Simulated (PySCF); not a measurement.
H3BF3N, triplet, at the geometry of the source list (a higher spin typed on purpose: for a closed-shell molecule this is an excited state); BLYP/6-31G (PySCF).

Input for PySCF:
```python
from pyscf import gto, scf, dft

mol = gto.Mole()
mol.atom = '''
    B    -0.10450000    0.52980000    0.66980000
    F     1.15300000    0.88640000    1.00610000
    F    -0.73210000   -0.22820000    1.59350000
    F    -0.85430000    1.53830000    0.17730000
    N     0.10540000   -0.53430000   -0.67550000
    H    -0.51130000   -0.22850000   -1.42320000
    H    -0.13300000   -1.47620000   -0.37730000
    H     1.07680000   -0.48730000   -0.97070000
'''
mol.basis = '6-31g'
mol.spin = 2
mol.verbose = 4
mol.build()

mf = dft.UKS(mol)
mf.xc = 'blyp'
mf.level_shift = 1.0
mf.max_cycle = 100
mf.kernel()
```

The log (banner, timings and long lists left out):

```
PySCF version 2.14.0

[INPUT] verbose = 4
[INPUT] num. atoms = 8
[INPUT] num. electrons = 42
[INPUT] charge = 0
[INPUT] spin (= nelec alpha-beta = 2S) = 2
[INPUT] symmetry False subgroup None
[INPUT] Mole.unit = angstrom
[INPUT] Symbol           X                Y                Z      unit          X                Y                Z       unit  Magmom
[...]
nuclear repulsion = 191.968887723758
number of shells = 31
number of NR pGTOs = 122
number of NR cGTOs = 51
basis = 6-31g
ecp = {}

******** <class 'pyscf.dft.uks.UKS'> ********
method = UKS
initial guess = minao
damping factor = 0
level_shift factor = 1.0
DIIS = <class 'pyscf.scf.diis.CDIIS'>
diis_start_cycle = 1
diis_space = 8
diis_damp = 0
SCF conv_tol = 1e-09
SCF conv_tol_grad = None
SCF max_cycles = 100
direct_scf = True
direct_scf_tol = 1e-13
number electrons alpha = 22  beta = 20
XC library pyscf.dft.libxc version 7.1.2
    S. Lehtola, C. Steigemann, M. J. T. Oliveira, and M. A. L. Marques,  SoftwareX 7, 1–5 (2018)
XC functionals = blyp
    A. D. Becke,  Phys. Rev. A 38, 3098 (1988)
    C. Lee, W. Yang, and R. G. Parr,  Phys. Rev. B 37, 785 (1988)
    B. Miehlich, A. Savin, H. Stoll, and H. Preuss,  Chem. Phys. Lett. 157, 200 (1989)
radial grids:
    Treutler-Ahlrichs [JCP 102, 346 (1995); DOI:10.1063/1.469408] (M4) radial grids

becke partition: Becke, JCP 88, 2547 (1988); DOI:10.1063/1.454033
pruning grids: <function nwchem_prune>
grids dens level: 3
symmetrized grids: False
atomic radii adjust function: <function treutler_atomic_radii_adjust>
small_rho_cutoff = 0
Set gradient conv threshold to 3.16228e-05
tot grids = 100160
init E= -381.417587649903

cycle= 1 E= -380.270704416877  delta_E= 1.15  |g|= 0.821  |ddm|= 4.38
cycle= 2 E= -380.576209077709  delta_E= -0.306  |g|= 0.409  |ddm|= 0.877
cycle= 3 E= -380.635105786232  delta_E= -0.0589  |g|= 0.187  |ddm|= 0.547
cycle= 4 E= -380.652342165268  delta_E= -0.0172  |g|= 0.0912  |ddm|= 0.438
cycle= 5 E= -380.658808500184  delta_E= -0.00647  |g|= 0.0541  |ddm|= 0.271
cycle= 6 E= -380.662243000294  delta_E= -0.00343  |g|= 0.0391  |ddm|= 0.219
cycle= 7 E= -380.664421143924  delta_E= -0.00218  |g|= 0.0316  |ddm|= 0.17
cycle= 8 E= -380.665766508609  delta_E= -0.00135  |g|= 0.0285  |ddm|= 0.134
cycle= 9 E= -380.66673016759  delta_E= -0.000964  |g|= 0.0258  |ddm|= 0.111
cycle= 10 E= -380.667398651718  delta_E= -0.000668  |g|= 0.0241  |ddm|= 0.0927
cycle= 11 E= -380.667912318616  delta_E= -0.000514  |g|= 0.0213  |ddm|= 0.0786
[...]
cycle= 72 E= -380.669443872668  delta_E= -2.8e-09  |g|= 4.31e-05  |ddm|= 5.08e-05
cycle= 73 E= -380.669443875407  delta_E= -2.74e-09  |g|= 4.28e-05  |ddm|= 4.92e-05
cycle= 74 E= -380.669443878099  delta_E= -2.69e-09  |g|= 4.24e-05  |ddm|= 4.76e-05
cycle= 75 E= -380.669443880758  delta_E= -2.66e-09  |g|= 4.14e-05  |ddm|= 4.54e-05
cycle= 76 E= -380.669443883373  delta_E= -2.61e-09  |g|= 4.08e-05  |ddm|= 4.4e-05
cycle= 77 E= -380.669443885943  delta_E= -2.57e-09  |g|= 3.97e-05  |ddm|= 4.44e-05
cycle= 78 E= -380.669443888422  delta_E= -2.48e-09  |g|= 3.99e-05  |ddm|= 4.18e-05
cycle= 79 E= -380.669443890849  delta_E= -2.43e-09  |g|= 3.98e-05  |ddm|= 4.08e-05
cycle= 80 E= -380.669443893231  delta_E= -2.38e-09  |g|= 3.98e-05  |ddm|= 4e-05
cycle= 81 E= -380.669443895567  delta_E= -2.34e-09  |g|= 4e-05  |ddm|= 3.95e-05
cycle= 82 E= -380.669443897915  delta_E= -2.35e-09  |g|= 3.91e-05  |ddm|= 3.84e-05
cycle= 83 E= -380.669443899987  delta_E= -2.07e-09  |g|= 4.25e-05  |ddm|= 4.34e-05
cycle= 84 E= -380.669443902158  delta_E= -2.17e-09  |g|= 4.36e-05  |ddm|= 4.06e-05
cycle= 85 E= -380.669443904567  delta_E= -2.41e-09  |g|= 4.15e-05  |ddm|= 4.05e-05
cycle= 86 E= -380.669443906734  delta_E= -2.17e-09  |g|= 4.11e-05  |ddm|= 3.86e-05
cycle= 87 E= -380.669443908635  delta_E= -1.9e-09  |g|= 4.41e-05  |ddm|= 4.06e-05
cycle= 88 E= -380.669443910983  delta_E= -2.35e-09  |g|= 4.09e-05  |ddm|= 3.71e-05
cycle= 89 E= -380.669443913191  delta_E= -2.21e-09  |g|= 3.83e-05  |ddm|= 3.69e-05
cycle= 90 E= -380.669443915424  delta_E= -2.23e-09  |g|= 3.4e-05  |ddm|= 3.73e-05
cycle= 91 E= -380.669443917412  delta_E= -1.99e-09  |g|= 3.27e-05  |ddm|= 3.46e-05
cycle= 92 E= -380.669443919292  delta_E= -1.88e-09  |g|= 3.3e-05  |ddm|= 3.4e-05
cycle= 93 E= -380.669443921199  delta_E= -1.91e-09  |g|= 3.09e-05  |ddm|= 3.55e-05
cycle= 94 E= -380.669443923005  delta_E= -1.81e-09  |g|= 3.07e-05  |ddm|= 3.28e-05
cycle= 95 E= -380.669443924755  delta_E= -1.75e-09  |g|= 3.14e-05  |ddm|= 3.47e-05
cycle= 96 E= -380.669443926523  delta_E= -1.77e-09  |g|= 3.05e-05  |ddm|= 3.28e-05
cycle= 97 E= -380.669443928218  delta_E= -1.7e-09  |g|= 3.09e-05  |ddm|= 3.3e-05
cycle= 98 E= -380.669443929879  delta_E= -1.66e-09  |g|= 3.18e-05  |ddm|= 3.26e-05
cycle= 99 E= -380.669443931397  delta_E= -1.52e-09  |g|= 3.58e-05  |ddm|= 3.63e-05
cycle= 100 E= -380.669443932928  delta_E= -1.53e-09  |g|= 3.85e-05  |ddm|= 3.42e-05
SCF not converged.
SCF energy = -380.669443932928 after 100 cycles  <S^2> = 2.0019607  2S+1 = 3.0013069
```

Convergence was not reached.
